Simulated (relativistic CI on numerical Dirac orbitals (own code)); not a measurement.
## Es14+: q coefficients and field-shift factors

Computed by Dirac-Coulomb-Breit CI, KLI orbitals optimised for each configuration, derivatives by finite differences, unscaled Slater integrals, QED left out (own radial code, finite nucleus).

Configuration list (outside the closed core [Xe] 4f14 5d10 6s2): 5f⁴6p, 5f²6p²7s. The list is cut by size and lacks configurations that can hold low levels.

With x = (α/α₀)² − 1 an excitation energy changes as ω = ω₀ + qx; K = 2q/ω₀ is the relative enhancement. Terms are leading LS components, so labels can repeat. The field-shift factor is F = δν/δ⟨r²⟩ for the transition from the lowest level.

Lowest level 5f⁴6p ⁶K°9/2.

```
        Level  ω₀ (cm⁻¹)  q (cm⁻¹)        K  F (GHz/fm²)
5f⁴6p ⁶K°11/2    13909.4     13720     1.97         5.69
 5f⁴6p ⁴H°7/2    15034.1     11750     1.56        -5.24
 5f⁴6p ⁴H°9/2    20973.1     11940     1.14         3.88
 5f⁴6p ⁴F°5/2    22504.7    -361.7  -0.0321        -1.35
5f⁴6p ⁶K°13/2    23549.8     17600     1.49         8.07
 5f⁴6p ⁶G°3/2    25387.1      8978    0.707         7.25
5f⁴6p ⁴K°15/2    29890.4     15810     1.06         7.84
 5f⁴6p ⁶H°5/2    31251.5      8566    0.548         7.22
 5f⁴6p ⁴H°7/2    31984.3      8682    0.543         3.67
 5f⁴6p ⁴F°3/2    32349.9      6613    0.409        -6.32
5f⁴6p ⁴H°11/2    34480.0     27590      1.6         4.86
 5f⁴6p ⁴H°9/2    34535.9     19100     1.11       -0.407
5f⁴6p ²L°17/2    35094.6     13480    0.768         6.99
```

At this charge energies of transitions that change n are usually good to better than 1 %, and those within a shell (Δn = 0) to a few per cent. Terms inside the open d or f shell come out 10 to 20 % too wide with unscaled integrals. Levels and lines within the n = 5 or 6 shells can be off by up to 10 % or somewhat more, and those that change n by about 2 %, since core polarisation is missing.
